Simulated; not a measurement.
Cf23+, configuration [Xe] 4f14 5d6 5f1 (not the ground configuration). Method: Dirac Kohn-Sham, PBE, spin-unpolarised, spherical densities, point nucleus; open shells fill j = l - 1/2 first; computed with a radial shooting solver on a logarithmic mesh with Libxc functionals. Some entries of the table are withheld. Estimate them.

orbital  occ.  eigenvalue (eV)  <1/r> (bohr^-1)  <r> (bohr)
1s1/2       2        -136016.7            139.0     0.01237
2s1/2       2        -26483.41            35.63     0.05106
2p1/2       2        -25593.23            35.45     0.04099
2p3/2       4        -20319.58            24.53     0.05209
3s1/2       2        -7229.359            12.84      0.1334
3p1/2       2        -6827.730            12.71      0.1249
3p3/2       4        -5591.005            9.814      0.1447
3d3/2       4        -4977.307            9.718      0.1243
3d5/2       6        -4736.367            9.176      0.1300
4s1/2       2        -2306.282            5.521      0.2876
4p1/2       2        -2122.441            5.400      0.2849
4p3/2       4        -1787.336            4.408      0.3226
4d3/2       4        -1501.758            4.238      0.3163
4d5/2       6        -1441.402            4.048      0.3271
4f5/2       6        -1065.948            3.813      0.3095
4f7/2       8        -1049.224            3.742      0.3146
5s1/2       2        -919.6229            2.574      0.5723
5p1/2       2              (1)              (2)      0.5864
5p3/2       4              (3)              (4)      0.6511
5d3/2       4        -632.3155            1.965      0.6868
5d5/2       2        -616.3144            1.900      0.7047
6s1/2       0        -482.8888            1.402       1.016
5f5/2       1              (5)            1.664      0.7737
5f7/2       0              (6)            1.645      0.7815
6p1/2       0        -449.2641            1.345       1.053
6p3/2       0        -413.7341            1.204       1.141
6d3/2       0        -362.0421            1.119       1.222
6d5/2       0        -355.6775            1.093       1.245
6f5/2       0        -293.3108           0.9843       1.378
6f7/2       0        -291.6267           0.9765       1.387

Answer. 
(1) 5p1/2 eigenvalue (eV): -842.7035
(2) 5p1/2 <1/r> (bohr^-1): 2.474
(3) 5p3/2 eigenvalue (eV): -748.2580
(4) 5p3/2 <1/r> (bohr^-1): 2.123
(5) 5f5/2 eigenvalue (eV): -476.8014
(6) 5f7/2 eigenvalue (eV): -472.9822

The run behind this took 0.19 s (wall time) on one thread (processor not recorded).
